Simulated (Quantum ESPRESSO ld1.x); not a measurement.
Input (ld1.x (Quantum ESPRESSO 7.5)):

```
 &input
    atom='Bk',
    iswitch=1,
    rel=2,
    dft='PBESOL',
    config='[Rn] 5f5 7s0 6d0',
    rel_dist='average',
    lsmall=.true.,
    prefix='ld1',
    max_out_wfc=37,
    file_charge='ld1.rho',
 /
```

Command: `OMP_NUM_THREADS=1 ld1.x < ld1.in > ld1.out`

Output (excerpt):

```
     Program LD1 v.7.5 starts

     --------------------------- All-electron run ----------------------------

     dirac relativistic calculation

     atomic number is 97.00
     dft =PBESOL   lsd =0 sic =0 latt =0  beta=0.20 tr2=1.0E-14
     Exchange-correlation= PBESOL
                           (   1   4  10   8   0   0   0)
     mesh =2149 r(mesh) = 100.41273 a.u. xmin = -8.00 dx = 0.00800
     1 Ry =  13.60569312 eV, c = 137.03599908

     n l j   nl                  e(Ry)          e(Ha)          e(eV)
     Spin orbit split results
     1 0 0.5 1S 1( 2.00)     -9705.7468     -4852.8734   -132053.4123
     2 0 0.5 2S 1( 2.00)     -1854.9977      -927.4988    -25238.5288
     2 1 0.5 2P 1( 2.00)     -1791.1722      -895.5861    -24370.1387
     2 1 1.5 2P 1( 4.00)     -1423.7032      -711.8516    -19370.4682
     3 0 0.5 3S 1( 2.00)      -480.7928      -240.3964     -6541.5199
     3 1 0.5 3P 1( 2.00)      -451.9254      -225.9627     -6148.7584
     3 1 1.5 3P 1( 4.00)      -366.0700      -183.0350     -4980.6363
     4 0 0.5 4S 1( 2.00)      -130.8416       -65.4208     -1780.1913
     4 1 0.5 4P 1( 2.00)      -117.6692       -58.8346     -1600.9709
     4 1 1.5 4P 1( 4.00)       -94.6726       -47.3363     -1288.0859
     3 2 1.5 3D 1( 4.00)      -321.6129      -160.8065     -4375.7670
     3 2 2.5 3D 1( 6.00)      -304.7662      -152.3831     -4146.5548
     5 0 0.5 5S 1( 2.00)       -34.5217       -17.2609      -469.6918
     5 1 0.5 5P 1( 2.00)       -29.1974       -14.5987      -397.2513
     5 1 1.5 5P 1( 4.00)       -23.3499       -11.6749      -317.6912
     4 2 1.5 4D 1( 4.00)       -74.0993       -37.0496     -1008.1722
     4 2 2.5 4D 1( 6.00)       -69.9573       -34.9786      -951.8172
     6 0 0.5 6S 1( 2.00)        -9.5582        -4.7791      -130.0453
     5 2 1.5 5D 1( 4.00)       -15.5801        -7.7901      -211.9783
     5 2 2.5 5D 1( 6.00)       -14.6944        -7.3472      -199.9280
     4 3 2.5 4F 1( 6.00)       -42.8607       -21.4304      -583.1497
     4 3 3.5 4F 1( 8.00)       -41.7328       -20.8664      -567.8041
     6 1 0.5 6P 1( 2.00)        -7.8372        -3.9186      -106.6305
     6 1 1.5 6P 1( 4.00)        -6.6552        -3.3276       -90.5484
     5 3 2.5 5F 1( 2.14)        -6.1295        -3.0647       -83.3960
     5 3 3.5 5F 1( 2.86)        -5.9891        -2.9945       -81.4852
     7 0 0.5 7S 1( 0.00)        -3.9217        -1.9609       -53.3577
     6 2 1.5 6D 1( 0.00)        -4.4791        -2.2395       -60.9410
     6 2 2.5 6D 1( 0.00)        -4.3393        -2.1697       -59.0394
     Averaged results
     1 0     1S 1( 2.00)     -9705.7468     -4852.8734   -132053.4123
     2 0     2S 1( 2.00)     -1854.9977      -927.4988    -25238.5288
     2 1     2P 1( 6.00)     -1546.1928      -773.0964    -21037.0250
     3 0     3S 1( 2.00)      -480.7928      -240.3964     -6541.5199
     3 1     3P 1( 6.00)      -394.6885      -197.3442     -5370.0103
     4 0     4S 1( 2.00)      -130.8416       -65.4208     -1780.1913
     4 1     4P 1( 6.00)      -102.3381       -51.1691     -1392.3809
     3 2     3D 1(10.00)      -311.5049      -155.7524     -4238.2397
     5 0     5S 1( 2.00)       -34.5217       -17.2609      -469.6918
     5 1     5P 1( 6.00)       -25.2991       -12.6495      -344.2112
     4 2     4D 1(10.00)       -71.6141       -35.8070      -974.3592
     6 0     6S 1( 2.00)        -9.5582        -4.7791      -130.0453
     5 2     5D 1(10.00)       -15.0487        -7.5244      -204.7481
     4 3     4F 1(14.00)       -42.2162       -21.1081      -574.3808
     6 1     6P 1( 6.00)        -7.0492        -3.5246       -95.9091
     5 3     5F 1( 5.00)        -6.0492        -3.0246       -82.3041
     7 0     7S 1( 0.00)        -3.9217        -1.9609       -53.3577
     6 2     6D 1( 0.00)        -4.3952        -2.1976       -59.8000

     final scf error:  4.1E-15 reached in  33 iterations

     Etot =  -64427.382152 Ry,  -32213.691076 Ha, -876579.190282 eV

     Ekin =   81709.017210 Ry,   40854.508605 Ha, 1111707.813538 eV
     Encl = -168367.167575 Ry,  -84183.583788 Ha,-2290752.014017 eV
     Eh   =   23267.179896 Ry,   11633.589948 Ha,  316566.109501 eV
     Exc  =   -1036.411683 Ry,    -518.205841 Ha,  -14101.099303 eV
```

Run on one thread of a shared host, so times are rough (Intel(R) Xeon(R) Processor @ 2.60GHz): 0.79 s of CPU time, 1.2 s wall, 33 iterations on 2149 mesh points.
